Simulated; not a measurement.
Values are calculated unless marked as measured or tabulated.
Br III, 33 electrons, occupied as [Ar] 3d10 4p3 4f2 (not the ground configuration). Level of theory: Dirac Kohn-Sham, AM05, spin-unpolarised, spherical densities, point nucleus; open shells are shared between the two j in proportion to 2j + 1 (a radial shooting solver on a logarithmic mesh with Libxc functionals).

Normalised radial functions P(r) = r R(r) (large component), r in bohr:

```
   r/bohr * 3d5/2, o 4s1/2, + 4p3/2 (the largest magnitude, 1.3, reaches the edge; | marks zero, & curves that meet)
 0.002563                             &o
 0.002983                             &o
 0.003445                             &o
 0.003979                             & o
 0.004632                             & o
  0.00535                             & o
 0.006178                             & o
 0.007192                             & o
 0.008306                             &  o
  0.00967                             &  o
  0.01117                             &  o
   0.0129                             &  o
  0.01501                             *+  o
  0.01734                             *+  o
  0.02003                             *+  o
  0.02331                             *+  o
  0.02692                             * + o
  0.03109                             * +o
   0.0362                             * +o
  0.04181                             |*o+
  0.04828                             |& +
  0.05621                             o*  +
  0.06491                           o | *  +
  0.07497                          o  |  * +
  0.08727                         o   |   *+
   0.1008                        o    |    *+
   0.1164                       o     |    + *
   0.1355                       o     |    +   *
   0.1565                       o     |  +       *
   0.1822                         o   | +           *
   0.2104                            &|                *
    0.243                          +  | o                 *
   0.2829                       +     |    o                 *
   0.3267                     +       |       o                *
   0.3773                    +        |         o                *
   0.4392                    +        |         o                *
   0.5073                      +      |       o                 *
   0.5858                        +    |   o                    *
    0.682                            &|                     *
   0.7876                      o      |   +             *
   0.9096                 o           |        +     *
    1.059            o                |          * +
    1.223          o                  |       *       +
    1.412          o                  |    *            +
    1.644           o                 |  *              +
    1.899               o             | *             +
    2.193                  o          |*           +
    2.553                      o      *        +
    2.948                         o   *     +
    3.432                           o *  +
    3.964                            o* +
    4.578                             &+
     5.33                             &
    6.155                             &
    7.108                             &
    8.275                             &
    9.557                             &
    11.04                             &
    12.85                             &
    14.84                             &
```

3d5/2: eigenvalue -109.23 eV, 0 radial nodes, <r> = 0.585 bohr, 90 % of the charge inside 0.961 bohr. 4s1/2 (empty): eigenvalue -55.200 eV, 3 radial nodes at r = 0.0548, 0.224, 0.667 bohr, <r> = 1.51 bohr, 90 % of the charge inside 2.19 bohr. 4p3/2: eigenvalue -39.950 eV, 2 radial nodes at r = 0.202, 0.698 bohr, <r> = 1.71 bohr, 90 % of the charge inside 2.51 bohr.

Time and hardware: the run behind this took 0.11 s of wall time on one thread (processor not recorded).
